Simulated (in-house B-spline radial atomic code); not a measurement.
Successive ionisation energies of mendelevium; each step leads to the configuration of the next row (after the last: [Kr] 4d9). Dirac energy differences include first-order Breit, QED and recoil terms. NIST's values go from ground level to ground level; the uncertainty of those that are theory runs from under 0.1 % in few-electron ions to several per cent in heavy many-electron ones. Computed with a radial B-spline atomic code at the basis-set limit: Dirac-Hartree-Fock, average of the configuration, finite nuclei.

| ion | configuration | ionisation energy (eV) | tabulated value (eV) | tabulated kind | computed minus tabulated (eV) | highest orbital | largest mean radius (bohr) |
| --- | --- | --- | --- | --- | --- | --- | --- |
| Md43+ | [Kr] 4d10 4f12 | 2156.6 | 2020 | tabulated theory | 137 | 4f7/2 | 0.3015 |
| Md44+ | [Kr] 4d10 4f11 | 2235.2 | 2110 | tabulated theory | 125 | 4f7/2 | 0.29977 |
| Md45+ | [Kr] 4d10 4f10 | ? | ? | tabulated theory | ? | ? | ? |
| Md46+ | [Kr] 4d10 4f9 | 2395.5 | 2290 | tabulated theory | 106 | 4f7/2 | 0.29667 |
| Md47+ | [Kr] 4d10 4f8 | 2477.2 | 2390 | tabulated theory | 87 | 4f7/2 | 0.29536 |
| Md48+ | [Kr] 4d10 4f7 | ? | ? | tabulated theory | ? | ? | ? |
| Md49+ | [Kr] 4d10 4f6 | ? | ? | tabulated theory | ? | ? | ? |
| Md50+ | [Kr] 4d10 4f5 | 2728.5 | 2680 | tabulated theory | 49 | 4f7/2 | 0.29143 |
| Md51+ | [Kr] 4d10 4f4 | 2814.4 | 2760 | tabulated theory | 54 | 4f7/2 | 0.29012 |
| Md52+ | [Kr] 4d10 4f3 | 2901.2 | 2860 | tabulated theory | 41 | 4f7/2 | 0.28882 |
| Md53+ | [Kr] 4d10 4f2 | 2989.0 | 2950 | tabulated theory | 39 | 4f7/2 | 0.28752 |
| Md54+ | [Kr] 4d10 4f1 | 3077.8 | 3050 | tabulated theory | 28 | 4f7/2 | 0.28622 |
| Md55+ | [Kr] 4d10 | 3549.5 | 3513 | tabulated theory | 37 | 4d5/2 | 0.28492 |

(1) Fill in the row of Md45+.

(2) Fill in the row of Md48+.

(3) Fill in the row of Md49+.

Where a p, d or f electron is removed, the computed value is a mean over both j, so it misses the tabulated one by a part of the spin-orbit splitting; averaging over terms and missing correlation add to the gap, relatively most at low charge.

Answers

(1) ionisation energy (eV): 2314.9; tabulated value (eV): 2200; computed minus tabulated (eV): 115; highest orbital: 4f7/2; largest mean radius (bohr): 0.29805.

(2) ionisation energy (eV): 2560.0; tabulated value (eV): 2480; computed minus tabulated (eV): 80; highest orbital: 4f7/2; largest mean radius (bohr): 0.29405.

(3) ionisation energy (eV): 2643.8; tabulated value (eV): 2580; computed minus tabulated (eV): 64; highest orbital: 4f7/2; largest mean radius (bohr): 0.29274.

Timing: 14 timed runs behind this needed 0.61 to 0.99 s of wall time each (median 0.8 s), on one thread (processor not recorded).
